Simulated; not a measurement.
`O[SiH2]C[SiH](O)O` + `OCF` → `O[SiH2]OCF` + `C[SiH](O)O`  (ligand exchange at the Si–C bond)

Calculated with an electronic-structure code (gas phase, PBE0-D4/def2-TZVP geometries, no zero-point term in ΔE). CBS: MP2 limit from def2 TZ/QZ plus the TZ coupled-cluster correction, frozen cores. Each species was taken in one conformer, which may not be the lowest.

`O[SiH2]C[SiH](O)O`:

Cartesian coordinates in Å:
```
O -1.523 -0.040 -1.425
Si -1.575 -0.704 0.103
C 0.190 -0.856 0.642
Si 1.222 0.686 0.422
O 2.646 0.148 -0.203
O 0.486 1.790 -0.540
H -2.341 0.003 -1.920
H -2.271 -2.020 0.039
H -2.350 0.177 1.019
H 0.667 -1.657 0.068
H 0.213 -1.158 1.695
H 1.469 1.396 1.701
H 3.304 0.810 -0.419
H -0.136 1.427 -1.183
```

`OCF`:

Z-matrix (Å, degrees):
```
C
F 1 1.381
O 1 1.370 2 111.1
H 1 1.091 2 107.8 3 -117.4
H 1 1.096 2 106.3 3 123.2
H 3 0.962 1 109.3 2 70.7
```

`O[SiH2]OCF`:

Z-matrix (Å, degrees):
```
Si
O 1 1.653
O 1 1.640 2 111.8
H 1 1.475 2 111.6 3 -117.3
H 1 1.480 2 103.2 3 120.7
C 2 1.373 1 125.6 3 56.3
H 3 0.958 1 118.2 2 71.4
F 6 1.376 2 110.5 1 68.0
H 6 1.092 2 108.5 1 -174.3
H 6 1.096 2 111.9 1 -51.0
```

`C[SiH](O)O`:

Z-matrix (Å, degrees):
```
C
Si 1 1.852
H 1 1.093 2 111.0
H 1 1.093 2 110.6 3 119.4
H 1 1.092 2 110.8 3 -120.4
O 2 1.647 1 105.2 3 -58.4
O 2 1.646 1 112.8 3 64.2
H 2 1.484 1 113.0 3 -179.4
H 6 0.958 2 117.2 1 -175.7
H 7 0.958 2 117.6 1 -54.3
```

| species | CCSD(T)/CBS(def2) energy (Eh) |
| --- | --- |
| `O[SiH2]C[SiH](O)O` | -846.72605 |
| `OCF` | -214.81254 |
| `O[SiH2]OCF` | -580.36100 |
| `C[SiH](O)O` | -481.21022 |

Q: Work out ΔE.

A: ΔE = (-580.36100) + (-481.21022) − (-846.72605) − (-214.81254) = -0.03263 Eh = -85.7 kJ/mol.

Largest T1 diagnostic among the species: 0.012.

In def2-TZVPP, CCSD(T) changes the Hartree–Fock value by +24.1 kJ/mol (the triples alone add +3.5 kJ/mol) and MP2 changes it by +23.3 kJ/mol. The D4 term adds +7.6 kJ/mol with B3LYP and +4.3 kJ/mol with PBE0; it sums over pairs of atoms, weighted by their polarisabilities, and B3LYP, whose exchange is more repulsive, gets the larger term.

B3LYP here is the variant with VWN-RPA as its local correlation; programs differ in this.

Wall times of runs on species here (6 to 14 atoms): PBE0-D4/def2-TZVPP single point (4 runs), 0.9 to 3.9 s each on 2 to 4 threads, plus one NVIDIA H100 GPU for one of the runs; CCSD(T)/def2-TZVPP single point (4 runs), 7.5 s to 3.5 min each on 2 to 4 threads, plus one NVIDIA H100 GPU for one of the runs; PBE0-D4/def2-TZVP relaxation (4 runs), 6.5 s to 2.8 min each on 2 to 4 threads, plus one NVIDIA H100 GPU for one of the runs; PBE0-D4/def2-TZVP vibrational analysis (2 runs), 24 s to 1.9 min each on 2 threads. They ran on AMD EPYC 7R13 or Arm Neoverse N1 (where recorded). Some hosts and some GPUs were shared with other jobs. The program was a development build.
